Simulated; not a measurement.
Results of a calculation; reference values are marked as such.
Species: the curium ion Cm3+. Configuration: [Rn] 5f7. Level of theory: scalar-relativistic Kohn-Sham, exchange-only B88, spin-polarised, spherical densities, point nucleus; open shells are filled with parallel spins first (spin-orbit coupling, left out, can overturn this in heavy ions) (a radial shooting solver on a logarithmic mesh with Libxc functionals).

Normalised radial functions P(r) = r R(r), r in bohr:

```
   r/bohr * 6p down (the largest magnitude, 0.911, reaches the edge; | marks zero)
0.0008092                             *
0.0009345                             *
 0.001088                             *
 0.001256                             *
 0.001451                             *
 0.001689                             *
 0.001951                             *
 0.002253                             *
 0.002623                             *
 0.003029                             *
 0.003498                             |*
 0.004072                             |*
 0.004703                             |*
 0.005432                             |*
 0.006323                             |*
 0.007303                             | *
 0.008434                             | *
 0.009818                             | *
  0.01134                             |  *
   0.0131                             |  *
  0.01524                             |   *
  0.01761                             |   *
  0.02033                             |    *
  0.02367                             |    *
  0.02734                             |    *
  0.03157                             |    *
  0.03675                             |   *
  0.04245                             |  *
  0.04902                             | *
  0.05707                             *
  0.06591                           * |
  0.07612                        *    |
  0.08861                       *     |
   0.1023                      *      |
   0.1182                       *     |
   0.1376                         *   |
   0.1589                             *
   0.1835                             |   *
   0.2136                             |       *
   0.2467                             |         *
   0.2849                             |       *
   0.3317                             |   *
   0.3831                           * |
   0.4424                    *        |
    0.515                *            |
   0.5948               *             |
   0.6869                   *         |
   0.7997                            *|
   0.9236                             |       *
    1.067                             |                *
    1.242                             |                       *
    1.434                             |                          *
    1.656                             |                         *
    1.928                             |                      *
    2.227                             |                 *
    2.572                             |           *
    2.994                             |      *
    3.457                             |   *
    3.993                             | *
    4.648                             |*
    5.368                             *
```

6p down: eigenvalue -46.424 eV, 4 radial nodes at r = 0.0562, 0.159, 0.364, 0.816 bohr, <r> = 1.68 bohr, 90 % of the charge inside 2.42 bohr.

Timing: the calculation behind this took 0.35 s on one thread (processor not recorded).
